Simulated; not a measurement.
The numbers below are computed, except where a source is named.
Neutral nobelium, [Rn] 5f14 7s2. Level of theory: non-relativistic Kohn-Sham, r2SCAN, spin-polarised, spherical densities, point nucleus; meta-GGA in the generalised Kohn-Sham scheme (a radial shooting solver on a logarithmic mesh with Libxc functionals). Every spin shell is full or empty, so the densities are truly spherical. Functionals are evaluated on that one density, not self-consistently. Rank these orbital-free kinetic functionals by their error against the exact value of the orbitals, and give that value: Thomas-Fermi, von Weizsacker, TF + vW, TF + vW/9, TF + vW/5, APBEK, revAPBEK, Pearson, DePristo-Kress.

Answer. Exact: 32789.1 hartree. From best to worst, with 100 (|E| - |E exact|)/|E exact| (equal figures are ties): APBEK +0.06, revAPBEK +0.18, DePristo-Kress -0.19, TF + vW/9 -0.63, Pearson -0.75, TF + vW/5 +2.27, Thomas-Fermi -4.25, TF + vW +28.37, von Weizsacker -67.38.

Time and hardware: the calculation behind this took 0.51 s (wall time) on one thread (processor not recorded).
